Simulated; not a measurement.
Reactions of FGeH5SSi, SMILES `[F][GeH2][SiH2]S`.

Gas-phase electronic energies from the program, PBE0-D4/def2-TZVP geometries. CBS: MP2 limit from def2 TZ/QZ plus the TZ coupled-cluster correction, frozen cores. This one scheme is used for every species. Functionals use def2-TZVPP. B3LYP here is the variant with VWN-RPA as its local correlation; programs differ in this. For Ga, Ge outer-core shells are correlated without core-valence functions, which leaves a few kJ/mol of doubt a bond. Scalar relativity is left out up to krypton. Each species was taken in one conformer, which may not be the lowest. Close contacts that the SMILES don't draw, and that count in the energies: S···Al 2.50 Å in `N[SiH2][AlH][SiH2]S`.

```csv
reaction,ωB97X-V (kcal/mol),PBE0-D4 (kcal/mol),MP2/CBS(def2) (kcal/mol),B3LYP-D4 (kcal/mol),CCSD(T)/CBS(def2) (kcal/mol)
`[F][GeH2][SiH2]S` + `[CH3][Al]([CH3])[Cl]` → `C[SiH2][GeH2][F]` + `[CH3][Al]([SH])[Cl]`,-15.1,-14.9,-15.4,-14.8,-15.3
`[F][GeH2][SiH2]S` + `F[Si](F)(F)[SiH3]` → `[F][GeH2][SiH2][SiH3]` + `F[Si](F)(F)S`,-4.5,-5.0,-4.8,-3.9,-4.8
`[F][GeH2][SiH2]S` + `[CH2]1[SiH2][GeH2]1` → `S[SiH2][GeH3]` + `F[SiH]1[CH2][GeH2]1`,-17.0,-17.4,-18.9,-17.4,-18.5
`[F][GeH2][SiH2]S` + `N[SiH2][AlH2]` → `N[SiH2][AlH][SiH2]S` + `[F][GeH3]`,-3.5,-6.4,-4.3,-3.2,-4.1
`[F][GeH2][SiH2]S` + silanol → `[F][GeH2][O][SiH3]` + `[SiH3]S`,-11.7,-7.8,-12.1,-10.4,-11.3
`[F][GeH2][SiH2]S` + CH₃NH₂ → `C[NH][GeH2][F]` + `[SiH3]S`,-3.9,-0.9,-5.4,-2.5,-4.1
`[F][GeH2][SiH2]S` + `[SiH3][CH2][GaH2]` → `[F][GeH2][CH2][SiH3]` + `S[SiH2][GaH2]`,-1.3,-1.3,-1.0,-1.1,-1.3
`[F][GeH2][SiH2]S` + acetaldehyde → `C[C](=O)[GeH2][F]` + `[SiH3]S`,6.5,8.2,6.2,6.8,6.6
`[F][GeH2][SiH2]S` + `BO[Si](O)(O)O` → `BO[SiH2][GeH2][F]` + `O[Si](O)(O)S`,4.7,5.4,5.0,4.8,5.4
`[F][GeH2][SiH2]S` + silanol → `[SiH3]O[SiH2]S` + `[F][GeH3]`,-26.0,-22.6,-27.2,-25.9,-26.0
```

Largest T1 diagnostic: 0.014, for `CC=O`.

Wall times of runs on species here (5 to 13 atoms): PBE0-D4/def2-TZVPP single point (27 runs), 0.75 to 8.5 s each; B3LYP-D4/def2-TZVPP single point (27 runs), 1 to 12 s each; wB97X-V/def2-TZVPP single point (27 runs), 2 to 21 s each; PBE0-D4/def2-TZVP relaxation (27 runs), 4.4 s to 2.6 min each; CCSD(T)/def2-TZVPP single point (27 runs), 5.5 s to 6.1 min each; PBE0-D4/def2-TZVP vibrational analysis (22 runs), 21 s to 4.4 min each. They ran on 2 to 4 threads of various AMD EPYC, Arm Neoverse and Intel Xeon processors (where recorded). Some hosts were shared, and the program was a development build.
